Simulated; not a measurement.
Values are calculated unless marked as measured or tabulated.
Species: Fl. Configuration: [Rn] 5f13.5 6d9.5 7s2 7p3 (fractional occupations, a model configuration).

Code: a radial shooting solver on a logarithmic mesh with Libxc functionals. Model: non-relativistic Kohn-Sham, PBE, spin-polarised, spherical densities, point nucleus; open shells are filled with parallel spins first (spin-orbit coupling, left out, can overturn this in heavy ions); relativity is left out, which matters for an element this heavy.

Energy parts (hartree):
part                        energy
total                  -42694.2720
kinetic                 42687.4666
electron-nucleus      -101098.2949
Hartree                 16333.3203
exchange-correlation     -616.7639

Orbitals (lengths in bohr, moments of r in powers of bohr; r(90%) holds 90 % of the orbital's charge):
orbital	occ.	eigenvalue (hartree)	r(90%)	<r>	<r^2>	<r^4>
1s up	1	-5762.626	0.0235	0.01325	0.0002343	1.380e-07
1s down	1	-5762.625	0.0235	0.01325	0.0002343	1.380e-07
2s up	1	-1044.727	0.0841	0.05501	0.003542	0.00002087
2s down	1	-1044.725	0.0841	0.05501	0.003542	0.00002087
2p up	3	-1017.830	0.0745	0.04628	0.002586	0.00001278
2p down	3	-1017.828	0.0745	0.04628	0.002586	0.00001278
3s up	1	-283.7211	0.196	0.1348	0.02067	0.0006285
3s down	1	-283.7127	0.196	0.1348	0.02067	0.0006285
3p up	3	-269.9317	0.189	0.1272	0.01866	0.0005338
3p down	3	-269.9237	0.189	0.1272	0.01866	0.0005338
3d up	5	-244.1445	0.168	0.1093	0.01385	0.0003262
3d down	5	-244.1379	0.168	0.1093	0.01385	0.0003262
4s up	1	-81.33479	0.393	0.2773	0.08636	0.01044
4s down	1	-81.33033	0.393	0.2773	0.08635	0.01044
4p up	3	-74.49802	0.392	0.2740	0.08491	0.01028
4p down	3	-74.49336	0.392	0.2740	0.08490	0.01028
4d up	5	-61.63308	0.388	0.2648	0.08026	0.009626
4d down	5	-61.62789	0.388	0.2648	0.08025	0.009623
4f up	7	-43.48362	0.367	0.2430	0.06775	0.007591
4f down	7	-43.47659	0.367	0.2430	0.06775	0.007589
5s up	1	-20.69039	0.753	0.5383	0.3231	0.1436
5s down	1	-20.66992	0.753	0.5383	0.3231	0.1436
5p up	3	-17.65916	0.775	0.5497	0.3382	0.1595
5p down	3	-17.63862	0.775	0.5497	0.3382	0.1595
5d up	5	-12.12718	0.826	0.5763	0.3751	0.2032
5d down	5	-12.10646	0.826	0.5763	0.3750	0.2032
5f up	7	-4.97183	0.955	0.6426	0.4758	0.3608
5f down	6.5	-4.95085	0.955	0.6426	0.4758	0.3608
6s up	1	-3.76211	1.54	1.102	1.348	2.533
6s down	1	-3.74252	1.54	1.102	1.348	2.530
6p up	3	-2.70974	1.67	1.182	1.558	3.463
6p down	3	-2.69025	1.67	1.181	1.556	3.447
6d up	5	-1.01202	2.12	1.448	2.382	8.910
6d down	4.5	-0.98927	2.10	1.440	2.350	8.594
7s up	1	-0.38932	3.98	2.761	8.550	109.4
7s down	1	-0.33048	3.99	2.749	8.515	110.8
7p up	3	-0.18634	4.96	3.368	12.88	264.9
7p down	0	-0.12616	5.17	3.456	13.71	315.1

The highest occupied level is 7p up at -5.071 eV. Summed over all electrons, <r^2> = 105.8 bohr^2, which gives a Langevin (diamagnetic) susceptibility term of -83.8 x 10^-6 cm^3/mol. The spin density at the nucleus is -1.863 e/bohr^3 (1s -0.087, 2s -0.138, 3s -0.150, 4s -0.188, 5s 0.017, 6s 0.154, 7s -1.472).

The run behind this needed 0.3 s of wall time on one thread (processor not recorded).
